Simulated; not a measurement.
Species: Am55+. Configuration: [Kr] 4d4 (the NIST ground configuration).

Method: non-relativistic Kohn-Sham, PBE, spin-polarised, spherical densities, point nucleus; open shells are filled with parallel spins first (spin-orbit coupling, left out, can overturn this in heavy ions); relativity is left out, which matters for an element this heavy; computed with a radial shooting solver on a logarithmic mesh with Libxc functionals.

Energy parts (Ry):
| part | energy |
|---|---|
| total | -50818.8218 |
| kinetic | 50814.1737 |
| electron-nucleus | -110858.8935 |
| Hartree | 9899.4796 |
| exchange-correlation | -673.5815 |

Orbitals (lengths in bohr, moments of r in powers of bohr; <r^-3> diverges for s and p1/2):
[
 {"orbital": "1s up", "occ.": "1", "eigenvalue (Ry)": "-8109.290", "<r^-3>": "-", "<r^4>": "2.880e-07"},
 {"orbital": "1s down", "occ.": "1", "eigenvalue (Ry)": "-8109.278", "<r^-3>": "-", "<r^4>": "2.880e-07"},
 {"orbital": "2s up", "occ.": "1", "eigenvalue (Ry)": "-1594.137", "<r^-3>": "-", "<r^4>": "0.00004461"},
 {"orbital": "2s down", "occ.": "1", "eigenvalue (Ry)": "-1593.599", "<r^-3>": "-", "<r^4>": "0.00004461"},
 {"orbital": "2p up", "occ.": "3", "eigenvalue (Ry)": "-1551.139", "<r^-3>": "31130", "<r^4>": "0.00002759"},
 {"orbital": "2p down", "occ.": "3", "eigenvalue (Ry)": "-1550.724", "<r^-3>": "31140", "<r^4>": "0.00002759"},
 {"orbital": "3s up", "occ.": "1", "eigenvalue (Ry)": "-558.1767", "<r^-3>": "-", "<r^4>": "0.001325"},
 {"orbital": "3s down", "occ.": "1", "eigenvalue (Ry)": "-557.8693", "<r^-3>": "-", "<r^4>": "0.001320"},
 {"orbital": "3p up", "occ.": "3", "eigenvalue (Ry)": "-537.8410", "<r^-3>": "7345", "<r^4>": "0.001138"},
 {"orbital": "3p down", "occ.": "3", "eigenvalue (Ry)": "-537.5496", "<r^-3>": "7351", "<r^4>": "0.001133"},
 {"orbital": "3d up", "occ.": "5", "eigenvalue (Ry)": "-500.5807", "<r^-3>": "1337", "<r^4>": "0.0007092"},
 {"orbital": "3d down", "occ.": "5", "eigenvalue (Ry)": "-500.1760", "<r^-3>": "1337", "<r^4>": "0.0007076"},
 {"orbital": "4s up", "occ.": "1", "eigenvalue (Ry)": "-269.4983", "<r^-3>": "-", "<r^4>": "0.01735"},
 {"orbital": "4s down", "occ.": "1", "eigenvalue (Ry)": "-268.4215", "<r^-3>": "-", "<r^4>": "0.01744"},
 {"orbital": "4p up", "occ.": "3", "eigenvalue (Ry)": "-260.1132", "<r^-3>": "2470", "<r^4>": "0.01677"},
 {"orbital": "4p down", "occ.": "3", "eigenvalue (Ry)": "-259.0179", "<r^-3>": "2459", "<r^4>": "0.01686"},
 {"orbital": "4d up", "occ.": "4", "eigenvalue (Ry)": "-243.4269", "<r^-3>": "435.5", "<r^4>": "0.01486"},
 {"orbital": "4d down", "occ.": "0", "eigenvalue (Ry)": "-242.2912", "<r^-3>": "434.9", "<r^4>": "0.01494"},
 {"orbital": "5s up", "occ.": "0", "eigenvalue (Ry)": "-158.3128", "<r^-3>": "-", "<r^4>": "0.1296"},
 {"orbital": "5s down", "occ.": "0", "eigenvalue (Ry)": "-157.8762", "<r^-3>": "-", "<r^4>": "0.1305"},
 {"orbital": "5p up", "occ.": "0", "eigenvalue (Ry)": "-153.6158", "<r^-3>": "1094", "<r^4>": "0.1311"},
 {"orbital": "5p down", "occ.": "0", "eigenvalue (Ry)": "-153.1799", "<r^-3>": "1090", "<r^4>": "0.1320"}
]

The highest occupied level is 4d up at -3312.0 eV. For comparison, the ionisation energy in NIST's Atomic Spectra Database is 3402 eV (theoretical). In exact Kohn-Sham theory the highest level is minus the ionisation energy; the functional's error, spin-orbit coupling or QED terms that a run lacks, the filling of open shells and the uncertainty of a tabulated value can all part the two. The density falls to 0.001 e/bohr^3 at r = 0.83 bohr.

Run time: the calculation behind this took 0.14 s of wall time on one thread (processor not recorded).
